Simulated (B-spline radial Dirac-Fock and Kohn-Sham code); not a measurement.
## Magnetic form factor of the 6d shell of Th

System: the Th atom, configuration [Rn] 5f1 6d2 7s1 (not the ground configuration).

The run's input, task.json:

```json
{"items": [{
  "Z": 90,
  "q": 0,
  "cfg": [[1, 0, 2], [2, 0, 2], [2, 1, 6], [3, 0, 2], [3, 1, 6], [3, 2, 10], [4, 0, 2], [4, 1, 6], [4, 2, 10], [4, 3, 14], [5, 0, 2], [5, 1, 6], [5, 2, 10], [5, 3, 1], [6, 0, 2], [6, 1, 6], [6, 2, 2], [7, 0, 1]],
  "A": 232,
  "rrms": 5.7848,
  "do": ["scatter"],
  "s": [0.0, 0.05, 0.1, 0.15, 0.2, 0.25, 0.3, 0.35, 0.4, 0.45, 0.5, 0.6, 0.7, 0.8, 0.9, 1.0, 1.1, 1.2, 1.4, 1.6, 1.8, 2.0, 2.5, 3.0, 3.5, 4.0, 5.0, 6.0],
  "pz": [0, 0.1, 0.14, 0.2, 0.28, 0.39, 0.55, 0.77, 1.1, 1.5, 2.1, 3.0, 4.2, 5.9, 8.3, 12.0, 16.0, 23.0, 32.0, 45.0, 64.0],
  "hv_scatter": [2000, 5000, 8047.8, 17479.3, 20000, 50000, 200000, 500000]
}]}
```

Run with: `python xray_run.py task.json out`

Calculated with a radial atomic solver, using Dirac-Fock orbitals of the configuration average with a finite nucleus. ⟨j_K⟩ is the integral of the 6d radial density with the spherical Bessel function j_K(4πsr), s = sin θ/λ.

```csv
s (Å⁻¹),⟨j0⟩,⟨j2⟩,⟨j4⟩
0,1.0000,0.0000,0.0000
0.05,0.7573,0.0904,0.0047
0.1,0.3444,0.1997,0.0386
0.15,0.0855,0.2037,0.0826
0.2,-0.0139,0.1483,0.1043
0.25,-0.0315,0.0869,0.1016
0.3,-0.0200,0.0409,0.0848
0.35,-0.0041,0.0130,0.0633
0.4,0.0075,-0.0007,0.0430
0.45,0.0132,-0.0052,0.0263
0.5,0.0143,-0.0046,0.0141
0.6,0.0093,0.0014,0.0013
0.7,0.0029,0.0060,-0.0016
0.8,-0.0009,0.0070,-0.0001
0.9,-0.0019,0.0058,0.0021
1,-0.0013,0.0037,0.0036
1.1,-0.0001,0.0017,0.0042
1.2,0.0009,0.0004,0.0039
1.4,0.0020,-0.0005,0.0023
1.6,0.0017,-0.0001,0.0008
```

Radial moments of the shell: ⟨r²⟩ = 15.45, ⟨r⁴⟩ = 470.8, ⟨r⁶⟩ = 25550 in powers of bohr.
